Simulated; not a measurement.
Pu51+, 43 electrons, occupied as [Kr] 4d7. Method: Dirac Kohn-Sham, BLYP, spin-unpolarised, spherical densities, finite nucleus; open shells fill j = l - 1/2 first; Fermi nuclear charge, rms radius 5.8948 fm; computed with a radial shooting solver on a logarithmic mesh with Libxc functionals.

Unscreened Slater integrals over Kohn-Sham orbitals (cm^-1). Large and small components are both included. Empty in this configuration: 5s1/2.

integral          value
F0(4d5/2,4d5/2)  642660
F2(4d5/2,4d5/2)  325880
F4(4d5/2,4d5/2)  222070
F0(4d5/2,4d3/2)  650610
F2(4d5/2,4d3/2)  328870
G2(4d5/2,4d3/2)  325800
G4(4d5/2,4d3/2)  222140
F0(4d5/2,4p3/2)  636030
F2(4d5/2,4p3/2)  323010
G1(4d5/2,4p3/2)  395710
G3(4d5/2,4p3/2)  255000
F0(4d5/2,4p1/2)  665620
G3(4d5/2,4p1/2)  267220
F0(4d5/2,5s1/2)  460410
G2(4d5/2,5s1/2)   54578
F0(4d3/2,4d3/2)  659020
F2(4d3/2,4d3/2)  332690
F0(4d3/2,4p3/2)  643580
F2(4d3/2,4p3/2)  324980
G1(4d3/2,4p3/2)  390700
G3(4d3/2,4p3/2)  252840
F0(4d3/2,4p1/2)  674780
G1(4d3/2,4p1/2)  431480
F0(4d3/2,5s1/2)  463150
G2(4d3/2,5s1/2)   52487
F0(4p3/2,4p3/2)  631780
F2(4p3/2,4p3/2)  326130
F0(4p3/2,4p1/2)  659760
G2(4p3/2,4p1/2)  319810
F0(4p3/2,5s1/2)  458670
G1(4p3/2,5s1/2)   49833
F0(4p1/2,4p1/2)  694250
F0(4p1/2,5s1/2)  468760
G1(4p1/2,5s1/2)   47751
F0(5s1/2,5s1/2)  390160

Cost: the calculation behind this took 0.11 s (wall time) on one thread (processor not recorded).
